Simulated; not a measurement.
A set of 12 reactions (hydrogenolysis), with CCSD(T)/CBS values in kJ/mol:

| reaction | ΔE |
| --- | --- |
| `[OH][GeH2][GeH2][F]` + H₂ → `[OH][GeH2][GeH3]` + H–F | 22.5 |
| `CC(C)CB(Cl)Cl` + H₂ → `CB(Cl)Cl` + `CCC` | -57.5 |
| `[NH2][Mg][N]([SiH3])[SiH3]` + H₂ → `[MgH][N]([SiH3])[SiH3]` + NH₃ | 38.5 |
| `BC[SiH2]CC` + H₂ → `BC[SiH3]` + `CC` | -25.2 |
| `N[Si](N)(F)F` + H₂ → `N[SiH](N)F` + H–F | 142.3 |
| `BB[SiH](O)C=N` + H₂ → `N=C[SiH2]O` + `BB` | -21.6 |
| `NC[SiH2][SiH2]Cl` + H₂ → `C[SiH2][SiH2]Cl` + NH₃ | -118.0 |
| `OCN[SiH2]O` + H₂ → `CN[SiH2]O` + H₂O | -77.5 |
| `NC/C(F)=N/[SiH3]` + H₂ → `F/C=N/[SiH3]` + CH₃NH₂ | -20.6 |
| `[SiH3]/C=C\[SiH2]Cl` + H₂ → `[SiH3]/C=C/[SiH3]` + HCl | 70.6 |
| `C[SiH](N)NC#N` + H₂ → `C[SiH2]N` + `N#CN` | 65.2 |
| `C[CH](C)[GaH][CH](C)C` + H₂ → `C[CH](C)[GaH2]` + `CCC` | -39.5 |

Gas-phase electronic energies from the program, PBE0-D4/def2-TZVP geometries. CBS: MP2 limit from def2 TZ/QZ plus the TZ coupled-cluster correction, frozen cores. This one scheme is used for every species. Double bonds are as drawn, so ΔE can hold a change between cis and trans. Functionals use def2-TZVPP. For Ga, Ge, Mg outer-core shells are correlated without core-valence functions, which leaves a few kJ/mol of doubt a bond. Scalar relativity is left out up to krypton. One conformer a species, not always the lowest.

Give the mean, mean absolute and largest difference (level minus CCSD(T)/CBS, kJ/mol) for: PBE-D4, r2SCAN-D4, PBE0-D4, B2PLYP, PBE0, HF/def2-TZVPP, MP2/def2-TZVPP, SCS-MP2/def2-TZVPP, CCSD(T)/def2-TZVPP, HF/def2-QZVPP, MP2/def2-QZVPP, HF/CBS(def2), MP2/CBS(def2), CCSD/CBS(def2). (Best estimate.)

The calculation gave: 
| level | mean | mean absolute | largest |
| --- | --- | --- | --- |
| PBE-D4 | 1.8 | 6.4 | 19.2 |
| r2SCAN-D4 | 3.4 | 6.0 | 11.8 |
| PBE0-D4 | -2.0 | 4.9 | -12.9 |
| B2PLYP | -5.2 | 7.5 | -15.8 |
| PBE0 | -7.7 | 8.3 | -19.5 |
| HF/def2-TZVPP | -20.7 | 22.9 | -48.2 |
| MP2/def2-TZVPP | 3.3 | 3.6 | 5.7 |
| SCS-MP2/def2-TZVPP | -1.4 | 3.5 | -10.1 |
| CCSD(T)/def2-TZVPP | -1.6 | 2.6 | -6.8 |
| HF/def2-QZVPP | -20.6 | 23.3 | -49.2 |
| MP2/def2-QZVPP | 4.2 | 4.4 | 8.3 |
| HF/CBS(def2) | -20.6 | 23.4 | -49.3 |
| MP2/CBS(def2) | 4.8 | 5.1 | 10.6 |
| CCSD/CBS(def2) | -4.4 | 4.4 | -7.4 |

The largest T1 diagnostic in the set is 0.014, for `BB[SiH](O)C=N` (customary mark 0.02).

CCSD(T)/CBS is a level of theory with its own doubt, and the functionals carry their triple-zeta basis error, so these figures describe this set and don't rank the functionals.

Wall times of runs on species here (2 to 22 atoms): PBE-D4/def2-TZVPP single point (34 runs), 0.1 to 11 s each on 2 to 5 threads, plus one NVIDIA H100 GPU for 3 of the runs; r2SCAN-D4/def2-TZVPP single point (34 runs), 0.2 to 16 s each on 2 to 5 threads, plus one NVIDIA H100 GPU for 3 of the runs; PBE0-D4/def2-TZVP relaxation (34 runs), 0.15 s to 1.8 min each on 2 to 5 threads, plus one NVIDIA H100 GPU for 5 of the runs; PBE0-D4/def2-TZVP vibrational analysis (26 runs), 0.15 s to 7.8 min each on 2 to 4 threads, plus one NVIDIA H100 GPU for 3 of the runs. They ran on various AMD EPYC, Arm Neoverse and Intel Xeon processors (where recorded). Some hosts and some GPUs were shared, so the times are rough. The program was a development build.
